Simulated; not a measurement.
Reactions of `N[SiH2]C(=O)O`.

Program: an electronic-structure code. Geometries: PBE0-D4/def2-TZVP. ΔE: electronic, gas phase. CCSD(T)/CBS is the MP2 limit (def2-TZVPP, def2-QZVPP) plus CCSD(T) − MP2 in def2-TZVPP, frozen cores. This one scheme is used for every species. Functionals use def2-TZVPP. For Se outer-core shells are correlated without core-valence functions, which leaves a few kJ/mol of doubt a bond. Scalar relativity is left out up to krypton. One conformer a species, not always the lowest.

```csv
reaction,ωB97X-V (eV),HF/CBS(def2) (eV),CCSD(T)/CBS(def2) (eV)
`N[SiH2]C(=O)O` + `C=CO[SiH2][SiH3]` → `N[SiH2]O[SiH2][SiH3]` + `C=CC(=O)O`,-2.00,-2.22,-2.09
`N[SiH2]C(=O)O` + `C[SiH3]` → `C[SiH2]C(=O)O` + `N[SiH3]`,0.04,0.03,0.04
`N[SiH2]C(=O)O` + H₂Se → `O=C(O)[SeH]` + `N[SiH3]`,0.20,0.23,0.22
`N[SiH2]C(=O)O` + `[SiH3][SeH]` → `N[SiH2][Se][SiH3]` + `O=CO`,-0.84,-0.85,-0.90
`N[SiH2]C(=O)O` + `N[Si](O)(Cl)Cl` → `N[SiH2][Si](N)(Cl)Cl` + `O=C(O)O`,1.00,1.11,1.15
`N[SiH2]C(=O)O` + `N[SiH](O)F` → `N[SiH2]O[SiH](N)F` + `O=CO`,-1.39,-1.61,-1.40
`N[SiH2]C(=O)O` + `BC#C` → `C#C[SiH2]C(=O)O` + `BN`,-0.76,-0.64,-0.77
`N[SiH2]C(=O)O` + `CO[SiH](N)O` → `N[SiH2]O[SiH](N)O` + `CC(=O)O`,-2.29,-2.39,-2.34
`N[SiH2]C(=O)O` + `[AlH2][SeH]` → `N[SiH2][AlH][SeH]` + `O=CO`,0.00,0.05,-0.01
`N[SiH2]C(=O)O` + CH₃OH → `CO[SiH2]N` + `O=CO`,-1.21,-1.40,-1.22
```

Largest T1 diagnostic: 0.016, for `O=CO`.

Wall times of runs on species here (3 to 14 atoms): PBE0-D4/def2-TZVPP single point (27 runs), 0.56 to 6.5 s each on 2 to 4 threads, plus one NVIDIA H100 GPU for 4 of the runs; PBE0-D4/def2-TZVP vibrational analysis (17 runs), 4.5 s to 3.8 min each on 2 to 4 threads. They ran on various AMD EPYC, Arm Neoverse and Intel Xeon processors (where recorded). Some hosts and some GPUs were shared with other jobs. The program was a development build.
